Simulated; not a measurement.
Reaction (ligand exchange at a Ge–C bond): `[AlH2][CH2][CH2][GeH3]` + `OC(F)(F)F` → `FC(F)(F)[O][GeH3]` + `C[CH2][AlH2]`

Isolated molecules relaxed with PBE0-D4/def2-TZVP; ΔE leaves out vibrations. CCSD(T)/CBS is the MP2 limit (def2-TZVPP, def2-QZVPP) plus CCSD(T) − MP2 in def2-TZVPP, frozen cores. DFT in def2-TZVPP. B3LYP here is the variant with VWN-RPA as its local correlation; programs differ in this. For Ge outer-core shells are correlated without core-valence functions, which leaves a few kJ/mol of doubt a bond. Scalar relativity is left out up to krypton. One conformer a species, not always the lowest.

CCSD(T)/CBS gives -11.4 kcal/mol.

Another level gave -12.4 kcal/mol. Which?
A. CCSD/def2-TZVPP
B. B3LYP-D4/def2-TZVPP
C. HF/def2-TZVPP
D. PBE-D4/def2-TZVPP

A. CCSD/def2-TZVPP -12.4, PBE-D4 -10.8, B3LYP-D4 -13.5, HF/def2-TZVPP -16.7 kcal/mol.

Largest T1 diagnostic among the species: 0.012.

In def2-TZVPP, CCSD(T) changes the Hartree–Fock value by +4.7 kcal/mol (the triples alone add +0.4 kcal/mol) and MP2 changes it by +4.9 kcal/mol.

CCSD(T)/CBS has its own doubt, a few kJ/mol and more with outer-core shells, so smaller differences from it don't rank the levels.

Wall times of runs on species here (6 to 13 atoms): PBE-D4/def2-TZVPP single point (4 runs), 1.4 to 3.3 s each; CCSD(T)/def2-TZVPP single point (4 runs), 18 s to 6.7 min each. They ran on 2 to 4 threads of Arm Neoverse V1 (where recorded). Some hosts were shared, so the times are rough. The program was a development build.
